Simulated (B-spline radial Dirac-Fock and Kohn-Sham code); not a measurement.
Level of theory: Dirac-Fock (average of configuration) total-energy differences with a finite nucleus, the Breit interaction including its frequency dependence, and self-energy and vacuum-polarisation corrections; a B-spline atomic structure program. Correlation and solid-state effects are left out.

**Question.** An atom or ion in its tabulated ground configuration has these computed binding energies (the last is its least bound level). Which is it?

| level | binding energy (eV) |
| --- | --- |
| L1 | 15471.0 |
| L2 | 14914.5 |
| L3 | 13478.4 |
| M1 | 5614.3 |
| M2 | 5376.7 |
| M3 | 5034.2 |
| M4,5 | 4638.5 |

**Answer.** Re⁵⁰⁺: Z = 75 with 25 electrons, [Ar] 3d7.

**Question.** Identify the element and charge state from the binding energies below (tabulated ground configuration; the least bound level is included).

```csv
level,binding energy (eV)
2p1/2,6099.8
2p3/2,5722.5
3p3/2,1518.6
3d3/2,1251.2
3d5/2,1235.6
4p3/2,579.9
4d,484.5
```

**Answer.** Ba¹⁸⁺: Z = 56 with 38 electrons, [Kr] 4d2.

**Question.** Identify the element and charge state from the binding energies below (tabulated ground configuration; the least bound level is included).

| level | binding energy (eV) |
| --- | --- |
| 1s | 120018.0 |
| 2s | 28152.2 |
| 2p1/2 | 27435.3 |
| 2p3/2 | 23760.3 |
| 3s | 11346.7 |
| 3p | 10449.0 |

**Answer.** Pa⁷⁷⁺: Z = 91 with 14 electrons, [Ne] 3s2 3p2. The hydrogen-like estimate √(E/Ry) = 93.9 for the K level lies 2.9 above Z (screening lowers it, relativity raises it); the outermost level, at 10449.0 eV, points to the charge.

**Question.** Identify the element and charge state from the binding energies below (tabulated ground configuration; the least bound level is included).

```csv
level,binding energy (eV)
L1,33783.9
N4,1395.7
N5,1300.6
N6,831.5
N7,804.8
O5,215.5
"P4,5",7.17
```

**Answer.** Bh: Z = 107 with 107 electrons, [Rn] 5f14 6d5 7s2.

**Question.** Identify the element and charge state from the binding energies below (tabulated ground configuration; the least bound level is included).

```
level  binding energy (eV)
   1s              97463.1
   2s              21174.2
2p1/2              20510.9
   3s               7964.8
3p1/2               7684.3
3p3/2               7069.9
   3d               6615.7
```

**Answer.** Po⁶¹⁺: Z = 84 with 23 electrons, [Ar] 3d5. The hydrogen-like estimate √(E/Ry) = 84.6 for the K level lies 0.6 above Z (screening lowers it, relativity raises it); the outermost level, at 6615.7 eV, points to the charge.
